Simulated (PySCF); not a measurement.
The aim was a calculation of CH2O2, charge +1, doublet, at a GFN2-xTB geometry (a state made from the parent by changing its charge; the spin is typed, not shown lowest) with PySCF with PBE0/6-31G**.

PySCF was given this input:
```python
from pyscf import gto, scf, dft

mol = gto.M(
    atom='''
O 
C  1 1.247887
O  2 1.178668 1 143.356787
H  1 0.989401 2 121.187037 3 0.000001
H  2 1.198614 3 110.401239 1 -179.999999
''',
    basis='6-31g**',
    charge=1,
    spin=1,
    verbose=5,
)

mf = dft.UKS(mol)
mf.xc = 'pbe0'
mf.kernel
print('E =', mf.e_tot)
```

Output, abridged:

```
[INPUT] 0    0    [6    /1   ]  3047.5249         0.0018347
                                457.36951         0.0140373
                                103.94869         0.0688426
                                29.210155         0.2321844
                                9.286663          0.4679413
                                3.163927          0.362312
[INPUT] 0    0    [3    /1   ]  7.8682724         -0.1193324
                                1.8812885         -0.1608542
                                0.5442493         1.1434564
[INPUT] 0    0    [1    /1   ]  0.1687144            1
[INPUT] 1    0    [3    /1   ]  7.8682724         0.0689991
                                1.8812885         0.316424
                                0.5442493         0.7443083
[INPUT] 1    0    [1    /1   ]  0.1687144            1
[INPUT] 2    0    [1    /1   ]  0.8                  1
[INPUT] H
[INPUT] 0    0    [3    /1   ]  18.731137         0.0334946
                                2.8253937         0.23472695
                                0.6401217         0.81375733
[INPUT] 0    0    [1    /1   ]  0.1612778            1
[INPUT] 1    0    [1    /1   ]  1.1                  1
[INPUT] O
[INPUT] 0    0    [6    /1   ]  5484.6717         0.0018311
                                825.23495         0.0139501
                                188.04696         0.0684451
                                52.9645           0.2327143
                                16.89757          0.470193
                                5.7996353         0.3585209
[INPUT] 0    0    [3    /1   ]  15.539616         -0.1107775
                                3.5999336         -0.1480263
                                1.0137618         1.130767
[INPUT] 0    0    [1    /1   ]  0.2700058            1
[INPUT] 1    0    [3    /1   ]  15.539616         0.0708743
                                3.5999336         0.3397528
                                1.0137618         0.7271586
[INPUT] 1    0    [1    /1   ]  0.2700058            1
[INPUT] 2    0    [1    /1   ]  0.8                  1

nuclear repulsion = 71.2366234493694
number of shells = 24
number of NR pGTOs = 95
number of NR cGTOs = 52
basis = 6-31g**
ecp = {}
E = 0
```

Q: Diagnose this run.

A: mf.kernel was named but not called. No SCF is run; the script ends without an error and prints an energy of 0. Mend: mf.kernel().
```diff
 mf.xc = 'pbe0'
-mf.kernel
-print('E =', mf.e_tot)
+mf.kernel()
```
The mended run converges to -189.13899 Eh.
